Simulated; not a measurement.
Reaction (silylene formation by 1,1-elimination): `F[SiH2]CBr` → `FCBr` + `[SiH2]`

Gas-phase electronic energies from the program, PBE0-D4/def2-TZVP geometries. CBS: MP2 limit from def2 TZ/QZ plus the TZ coupled-cluster correction, frozen cores. This one scheme is used for every species. DFT in def2-TZVPP. For Br outer-core shells are correlated without core-valence functions, which leaves a few kJ/mol of doubt a bond. Scalar relativity is left out up to krypton. Each species was taken in one conformer, which may not be the lowest.

`F[SiH2]CBr`:

Cartesian coordinates in Å:
```
F 1.883 0.390 -0.700
Si 0.839 -0.139 0.386
C -0.893 0.246 -0.193
Br -1.284 -0.736 -1.825
H 1.020 -1.598 0.550
H 1.102 0.587 1.655
H -1.030 1.303 -0.418
H -1.638 -0.054 0.545
```

`FCBr`:

Cartesian coordinates in Å:
```
F 0.644 -0.422 -1.140
C -0.050 -0.164 -0.009
Br 0.203 1.673 0.543
H -1.115 -0.295 -0.193
H 0.318 -0.792 0.799
```

`[SiH2]`:

Z-matrix (Å, degrees):
```
Si
H 1 1.525
H 1 1.525 2 91.2
```

```json
{"species": "`F[SiH2]CBr`", "PBE0-D4 energy (Eh)": "-3003.57770"}
{"species": "`FCBr`", "PBE0-D4 energy (Eh)": "-2712.91936"}
{"species": "`[SiH2]`", "PBE0-D4 energy (Eh)": "-290.48713"}
```

**Question.** Work out ΔE.

**Answer.** ΔE = (-2712.91936) + (-290.48713) − (-3003.57770) = 0.17121 Eh = +4.66 eV. CCSD(T)/CBS gives +4.73 eV.

Largest T1 diagnostic among the species: 0.014.

At CCSD(T), def2-SVP lies −0.48 eV from the extrapolated value and def2-TZVPP −0.13 eV. From PBE to PBE0 (25 % exact exchange), in def2-TZVPP and without D4, ΔE moves by +0.18 eV.

Wall-clock times of runs on species here (3 to 8 atoms): CCSD(T)/def2-SVP single point (3 runs), 0.15 to 3.5 s each; PBE0-D4/def2-TZVPP single point (3 runs), 0.25 to 2.2 s each; CCSD(T)/def2-TZVPP single point (3 runs), 0.35 to 83 s each; PBE0-D4/def2-TZVP relaxation (3 runs), 1.3 to 20 s each; PBE0-D4/def2-TZVP vibrational analysis (3 runs), 0.9 to 88 s each. They ran on 2 to 4 threads of Arm Neoverse V2 (where recorded). Some hosts were shared, so the times are rough. The program was a development build.
